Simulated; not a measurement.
Values are calculated unless marked as measured or tabulated.
W I, configuration [Kr] 4d10 4f14 5s2 5p5.75 5d4 6s2 6p0.25 (fractional occupations, a model configuration).

Level of theory: scalar-relativistic Kohn-Sham, BP86, spin-polarised, spherical densities, finite nucleus; open shells are filled with parallel spins first (spin-orbit coupling, left out, can overturn this in heavy ions); Fermi nuclear charge, rms radius 5.3658 fm (a radial shooting solver on a logarithmic mesh with Libxc functionals).

Energy parts (eV):
| part | energy |
|---|---|
| total | -439237.85 |
| kinetic | 483800.03 |
| electron-nucleus | -1085721.43 |
| Hartree | 171518.65 |
| exchange-correlation | -8835.10 |

Orbitals (lengths in bohr, moments of r in powers of bohr; <r^-3> diverges for s and p1/2; r(90%) holds 90 % of the orbital's charge):
orbital  occ.  eigenvalue (eV)  r(90%)   <1/r>  <r^-3>
1s up       1        -69480.45  0.0334   87.05       -
1s down     1        -69480.43  0.0334   87.05       -
2s up       1        -11993.94   0.120   20.36       -
2s down     1        -11993.76   0.120   20.36       -
2p up       3        -10492.27   0.113   18.45   19760
2p down     3        -10492.11   0.113   18.45   19760
3s up       1        -2763.456   0.295   7.539       -
3s down     1        -2763.398   0.295   7.539       -
3p up       3        -2318.517   0.301   6.961    4405
3p down     3        -2318.448   0.301   6.961    4405
3d up       5        -1805.863   0.283   6.577   565.9
3d down     5        -1805.738   0.283   6.577   565.9
4s up       1        -571.2268   0.645   3.204       -
4s down     1        -571.0491   0.645   3.203       -
4p up       3        -425.2234   0.695   2.911    1023
4p down     3        -425.0539   0.695   2.911    1023
4d up       5        -239.9560   0.767   2.589   112.5
4d down     5        -239.7514   0.766   2.590   112.5
5s up       1         -81.1473    1.54   1.250       -
5s down     1         -79.3994    1.52   1.260       -
5p up       3         -45.4036    1.83   1.050   146.5
5p down  2.75         -43.1617    1.81   1.060   150.4
4f up       7         -34.8295    1.01   2.081   19.03
4f down     7         -34.3975    1.00   2.090   19.18
6s up       1          -6.8762    4.51  0.4163       -
5d up       4          -6.3989    3.14  0.6650   7.106
6s down     1          -5.3586    4.87  0.3879       -
5d down     0          -3.9315    3.45  0.6410   6.718
6p up    0.25          -1.9887    6.74  0.2861   9.019
6p down     0          -1.2881    7.78  0.2527   6.158

The highest occupied level is 6p up at -1.989 eV. The configuration is held as typed, so some empty levels lie below it. Spin moment in Bohr magnetons: 4.5. The electron density at the nucleus is 1.517e+06 e/bohr^3 (large components only).

The calculation behind this took 0.42 s on one thread (processor not recorded).
